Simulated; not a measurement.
H6Si3, SMILES `[SiH3][Si][SiH3]` (charge 0, multiplicity 3).

Cartesian coordinates (Å):
```xyz
9

Si    -1.9211     0.7327     0.1432
Si     0.0681     0.5227    -1.0308
Si     1.9246    -0.7046    -0.3779
H     -2.5941    -0.5860     0.3016
H     -1.6850     1.3096     1.4954
H     -2.8180     1.6412    -0.6179
H      2.9713    -0.5580    -1.4228
H      2.4649    -0.2097     0.9182
H      1.5893    -2.1479    -0.2313
```
Charge 0, spin multiplicity 3.

Q: Give the CASSCF energy and the corrected energy for frozen-core SC-NEVPT2@CASSCF(2e,2o)/cc-pVTZ // PBE0-D3(BJ)/def2-TZVP.

A: 
```yaml
CASSCF energy: -870.2623 Ha
corrected_energy: -870.6006 Ha
```
